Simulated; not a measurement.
Reactions of `[F][Al]([F])[O]CC(F)(F)F`.

Isolated molecules relaxed with PBE0-D4/def2-TZVP; ΔE leaves out vibrations. CCSD(T)/CBS is the MP2 limit (def2-TZVPP, def2-QZVPP) plus CCSD(T) − MP2 in def2-TZVPP, frozen cores. This one scheme is used for every species, atoms too. Functionals use def2-TZVPP. No spin–orbit coupling; open shells (•) take unrestricted orbitals. Spin–orbit coupling would lower the free atoms: a little for Al, C, F, O. Each species was taken in one conformer, which may not be the lowest. Close contacts that the SMILES don't draw, and that count in the energies: F···Al 2.03 Å in `[F][Al]([F])[O]CC(F)(F)F`.

| reaction | CCSD(T)/CBS(def2) (kcal/mol) |
| --- | --- |
| `[F][Al]([F])[O]CC(F)(F)F` → Al• + 2 C• + 5 F• + 2 H• + O• | 1135.5 |
| `[F][Al]([F])[O]CC(F)(F)F` + CH₃SH → `C[S][Al]([F])[F]` + `OCC(F)(F)F` | 9.4 |
| `[F][Al]([F])[O]CC(F)(F)F` + CH₄ → `CC[O][Al]([F])[F]` + trifluoromethane | 9.5 |
| `[F][Al]([F])[O]CC(F)(F)F` + HCl → `[F][Al]([F])[Cl]` + `OCC(F)(F)F` | -2.3 |
| `[F][Al]([F])[O]CC(F)(F)F` → `[CH2]C(F)(F)F`• + `[O][Al]([F])[F]`• | ? |

(1) Fill in the missing values. (Best estimate.)

Largest T1 diagnostic: 0.018, for Al•.

Results:

(1) The calculation gave: `[F][Al]([F])[O]CC(F)(F)F` → `[CH2]C(F)(F)F`• + `[O][Al]([F])[F]`•: +110.0 kcal/mol.

Wall times of runs on species here: MP2/def2-QZVPP single point (6 runs), 5.5 to 42 s each. They ran on 2 to 4 threads of various AMD EPYC and Arm Neoverse processors (where recorded), plus one NVIDIA H100 GPU for one of the runs. Some shared hosts and GPUs; development build.
